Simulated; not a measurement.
All-electron atom: Ra6+ in [Hg] 6p2. All-electron calculation, non-relativistic Kohn-Sham, PBE, spin-polarised, spherical densities, point nucleus; open shells are filled with parallel spins first (spin-orbit coupling, left out, can overturn this in heavy ions); relativity is left out, which matters for an element this heavy. Program: a radial shooting solver on a logarithmic mesh with Libxc functionals.

Normalised radial functions P(r) = r R(r), r in bohr:

r	5p up	6s up	6p down
0.001188	0.0022	0.0327	0.0010
0.001373	0.0029	0.0371	0.0013
0.001585	0.0039	0.0420	0.0017
0.001845	0.0052	0.0478	0.0023
0.002131	0.0068	0.0537	0.0031
0.002461	0.0090	0.0602	0.0041
0.002865	0.0119	0.0674	0.0054
0.003309	0.0156	0.0746	0.0071
0.003852	0.0207	0.0824	0.0093
0.004449	0.0268	0.0897	0.0121
0.005138	0.0347	0.0966	0.0157
0.005981	0.0453	0.1029	0.0204
0.006908	0.0579	0.1076	0.0262
0.007978	0.0735	0.1101	0.0332
0.009287	0.0939	0.1097	0.0424
0.01073	0.1172	0.1053	0.0529
0.01239	0.1447	0.0961	0.0654
0.01442	0.1783	0.0802	0.0805
0.01665	0.2138	0.0585	0.0966
0.01923	0.2518	0.0300	0.1137
0.02239	0.2919	-0.0069	0.1318
0.02586	0.3264	-0.0469	0.1473
0.02986	0.3524	-0.0890	0.1590
0.03477	0.3635	-0.1309	0.1639
0.04015	0.3509	-0.1620	0.1581
0.04637	0.3083	-0.1776	0.1386
0.05398	0.2245	-0.1698	0.1005
0.06234	0.1066	-0.1340	0.0470
0.07258	-0.0517	-0.0652	-0.0247
0.08382	-0.2177	0.0232	-0.0996
0.0968	-0.3727	0.1202	-0.1692
0.1127	-0.4858	0.2078	-0.2192
0.1301	-0.5072	0.2504	-0.2271
0.1503	-0.4176	0.2314	-0.1841
0.175	-0.1983	0.1354	-0.0822
0.2021	0.0964	-0.0135	0.0526
0.2334	0.4095	-0.1807	0.1929
0.2717	0.6626	-0.3170	0.3007
0.3138	0.7402	-0.3523	0.3231
0.3624	0.6087	-0.2660	0.2452
0.4218	0.2526	-0.0560	0.0639
0.4872	-0.2167	0.1975	-0.1581
0.5626	-0.7005	0.4182	-0.3626
0.655	-1.0991	0.5236	-0.4836
0.7564	-1.2862	0.4496	-0.4575
0.8736	-1.2664	0.2099	-0.2839
1.017	-1.0676	-0.1569	0.0208
1.175	-0.7941	-0.5152	0.3522
1.367	-0.5056	-0.8030	0.6581
1.579	-0.2879	-0.9288	0.8392
1.824	-0.1422	-0.8981	0.8827
2.123	-0.0567	-0.7312	0.7891
2.452	-0.0196	-0.5138	0.6138
2.832	-0.0055	-0.3089	0.4139
3.297	-0.0011	-0.1509	0.2307
3.807	-0.0002	-0.0631	0.1110
4.397	0.0000	-0.0213	0.0440
5.119	0.0000	-0.0052	0.0131
5.911	0.0000	-0.0010	0.0032

5p up: eigenvalue -213.64 eV, 3 radial nodes at r = 0.0693, 0.193, 0.457 bohr, <r> = 0.860 bohr, 90 % of the charge inside 1.22 bohr. 6s up: eigenvalue -85.535 eV, 5 radial nodes at r = 0.0218, 0.0809, 0.200, 0.436, 0.956 bohr, <r> = 1.74 bohr, 90 % of the charge inside 2.43 bohr. 6p down (empty): eigenvalue -70.161 eV, 4 radial nodes at r = 0.0691, 0.192, 0.440, 1.01 bohr, <r> = 1.90 bohr, 90 % of the charge inside 2.67 bohr.

The calculation behind this took 0.2 s on one thread (processor not recorded).
